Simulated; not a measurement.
Abridged output of a molecular run:

```
Functional definition: HF
945 factors; integrals over basis functions are off by at most 1.4e-3 eV
mean field evaluation 1: about -5250.7386 eV, gradient 3.7e1 eV
mean field evaluation 2: about -5250.7452 eV, gradient 3.7e1 eV
mean field evaluation 4: about -5253.7763 eV, gradient 4.1e0 eV
mean field evaluation 8: about -5253.8362 eV, gradient 4.1e-1 eV
mean field evaluation 16: about -5253.7697 eV, gradient 4.1e0 eV
mean field -5253.83748212 eV, -193.0749662890 hartree, gradient 3.2e-6 eV, S^2 0.000000; 0 other end points of the search recorded, 0 dependent functions left out
4 core orbitals not correlated: weight in the atoms' cores, before any rotation towards them, 1.000 or more for the frozen orbitals, at most 0.000 for the correlated occupied ones
reference -5253.83748212 eV, -193.0749662890 hartree; 10, 10 occupied and 138, 138 virtual orbitals, 945 factors
second order -18.16465987 eV of doubles, -0.00000000 eV of singles
cycle   1  -17.91560519 eV  change    2.5e-1 eV  update   9.7e-2
cycle   2  -18.38647877 eV  change   -4.7e-1 eV  update   2.8e-2
cycle   3  -18.48476337 eV  change   -9.8e-2 eV  update   1.4e-2
cycle   4  -18.47308241 eV  change    1.2e-2 eV  update   3.5e-3
cycle   5  -18.47246156 eV  change    6.2e-4 eV  update   2.0e-3
cycle   6  -18.47340694 eV  change   -9.5e-4 eV  update   6.4e-4
cycle   7  -18.47310954 eV  change    3.0e-4 eV  update   2.8e-4
cycle   8  -18.47304576 eV  change    6.4e-5 eV  update   8.1e-5
cycle   9  -18.47307148 eV  change   -2.6e-5 eV  update   2.5e-5
cycle  10  -18.47306746 eV  change    4.0e-6 eV  update   8.2e-6
perturbative correction -0.85612482 eV, -0.0314620067 hartree
Total energy: -5273.16667440 eV, -193.7853010033 hartree
```

Its atoms:

```xyz
6

O    -1.203   -0.739   -0.749
C    -0.190   -0.126   -0.195
N     0.091    0.170    1.040
B     1.047    0.574    0.063
H    -1.826   -0.995   -0.050
H     2.081    1.115   -0.108
```

(1) Which basis set was used?
A. def2-TZVPPD
B. def2-SVP
C. def2-SVPD
D. def2-TZVPP

(2) Write the keys of the input that set method, charge and spin (a neutral closed shell needs none for the last two).

Answers

(1) D. It gives 152 functions.

(2) 
```yaml
correlation: {method: ccsd_t}
```

Wall-clock times of runs on this molecule (6 atoms): CCSD(T)/def2-SVP single point, 0.9 s; CCSD(T)/def2-TZVPP single point, 14 s. They ran on 2 threads of Arm Neoverse V2. The hosts were shared, and the program was a development build.
